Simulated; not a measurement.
Program: an electronic-structure code. Geometries: PBE0-D4/def2-TZVP. ΔE: electronic, gas phase. CCSD(T)/CBS is the MP2 limit (def2-TZVPP, def2-QZVPP) plus CCSD(T) − MP2 in def2-TZVPP, frozen cores. DFT in def2-TZVPP. B3LYP here is the variant with VWN-RPA as its local correlation; programs differ in this. One conformer a species, not always the lowest.

Consider the redistribution: `N[SiH2]OC[SiH3]` + `BC1=C[SiH2]O1` → `B[SiH2]OC[SiH3]` + `NC1=C[SiH2]O1`.

Task: Is it downhill or uphill in electronic energy at CCSD(T)/CBS, and by how much? (Best estimate.)

Result: The calculation gave: Uphill: ΔE = +123.6 kJ/mol.

Task: What do these levels give: PBE-D4, B3LYP-D4, ωB97X-V, B2PLYP, PBE, B3LYP, HF/def2-TZVPP, SCS-MP2/def2-TZVPP, CCSD/def2-TZVPP, MP2/def2-QZVPP, HF/CBS(def2), CCSD/CBS(def2)? (Estimate.)

Result: the program gave: PBE-D4 99.5, B3LYP-D4 114.5, ωB97X-V 106.2, B2PLYP 120.6, PBE 99.9, B3LYP 115.1, HF/def2-TZVPP 114.9, SCS-MP2/def2-TZVPP 126.3, CCSD/def2-TZVPP 118.9, MP2/def2-QZVPP 128.2, HF/CBS(def2) 116.7, CCSD/CBS(def2) 121.9 kJ/mol.

Largest T1 diagnostic among the species: 0.014.

In def2-TZVPP, CCSD(T) changes the Hartree–Fock value by +5.8 kJ/mol (the triples alone add +1.7 kJ/mol) and MP2 changes it by +11.0 kJ/mol.

Wall times of runs on species here (10 to 14 atoms): PBE-D4/def2-TZVPP single point (4 runs), 1.6 to 3.1 s each; CCSD(T)/def2-TZVPP single point (4 runs), 82 s to 14 min each. They ran on 2 to 4 threads of various AMD EPYC and Arm Neoverse processors. The hosts were shared with other jobs. The program was a development build.
